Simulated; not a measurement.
Values are calculated unless marked as measured or tabulated.
Spin polarisation of the 7p3 shell in neutral moscovium. Start: [Rn] 5f14 6d10 7s2 7p(up 1.5, down 1.5); electrons of 7p are moved from spin down to spin up, other shells keep equal spins. Code: a radial shooting solver on a logarithmic mesh with Libxc functionals. Model: non-relativistic Kohn-Sham, BLYP, spin-polarised, spherical densities, point nucleus.

moment (Bohr magnetons),E - E(0) (eV),e(7p up) (eV),e(7p down) (eV),7s down minus up (eV)
0,0.000,-4.371,-4.371,0.000
0.75,-0.056,-4.509,-4.210,0.301
1.5,-0.224,-4.620,-4.029,0.594
2.25,-0.498,-4.704,-3.834,0.874
3,-0.875,-4.764,-3.619,1.143

At moment 3 the spin-polarisation energy is -0.875 eV and the 7p exchange splitting 1.144 eV, that is 0.381 eV per Bohr magneton; E = -I m^2/4 would give I = 0.389 eV.

Run times: 5 timed runs behind this needed 0.37 to 0.39 s of wall time each (median 0.39 s), on one thread (processor not recorded).
